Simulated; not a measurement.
Values are calculated unless marked as measured or tabulated.
Problem. Mean orbital radii <r> (bohr) of the plutonium ion Pu31+, [Kr] 4d10 4f14 5s2 5p1, of relativity; Dirac values are averaged over j with weights 2j + 1. Spin-unpolarised spherical Kohn-Sham, BLYP, point nucleus unless stated (finite: rms radius 5.8948 fm), a radial shooting solver on a logarithmic mesh with Libxc functionals. A level marked "c x" has the speed of light scaled by that factor and shares open shells by 2j + 1; other Dirac levels either fill j = l - 1/2 first or share by 2j + 1.

shell       non-rel.
2p           0.05668
3s            0.1669
3p            0.1582
3d            0.1368
4s            0.3514
4p            0.3498
4d            0.3434
4f            0.3243
5s            0.6560
5p            0.6679
5d (empty)    0.6913
6s (empty)     1.068

Give the values at the level "Dirac, c x 3".

Solution. 
shell       Dirac, c x 3  change of magnitude (%)
2p               0.05610                    -1.02
3s                0.1645                    -1.48
3p                0.1569                    -0.81
3d                0.1365                    -0.22
4s                0.3470                    -1.26
4p                0.3475                    -0.65
4d                0.3429                    -0.14
4f                0.3247                    +0.12
5s                0.6497                    -0.97
5p                0.6647                    -0.48
5d (empty)        0.6907                    -0.08
6s (empty)         1.060                    -0.76

Cost: of two timed runs behind this, the shorter took 0.12 s of wall time and the longer 0.17 s, on one thread (processor not recorded).
